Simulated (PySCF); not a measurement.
CH₂Cl, charge +1, singlet, at a GFN2-xTB geometry (a state made from the parent by changing its charge), atoms displaced at random by about 0.08 Å a coordinate.

PySCF was given this input:
```python
from pyscf import gto, scf, dft

mol = gto.Mole()
mol.atom = '''
    C    -1.030766    0.042040    0.061717
    Cl    0.536794   -0.172437   -0.141495
    H    -1.471581    0.958326    0.054818
    H    -1.573319   -0.770116    0.033285
'''
mol.basis = 'sto-3g'
mol.charge = 1
mol.spin = 0
mol.verbose = 4
mol.build()

mf = dft.RKS(mol)
mf.xc = 'r2scan'
mf.kernel()
g = mf.nuc_grad_method()
grad = g.kernel()
```

Question: Predict the total energy from PySCF with R2SCAN/STO-3G, gradient.

Answer: -493.5701 Eh

Question: What is the computed number of basis functions (R2SCAN/STO-3G, gradient)?

Answer: 16

Question: Estimate the HOMO-LUMO gap that R2SCAN/STO-3G, gradient returns for this input.

Answer: 3.50 eV

Question: Give the nuclear repulsion energy at the level R2SCAN/STO-3G, gradient.

Answer: 48.4929 Eh

Question: Estimate the HOMO energy that R2SCAN/STO-3G, gradient returns for this input.

Answer: -16.21 eV

Question: Predict the Mulliken (on the basis functions themselves) charges in atom order from R2SCAN/STO-3G, gradient.

Answer: C1 0.02, Cl2 0.44, H3 0.27, H4 0.27
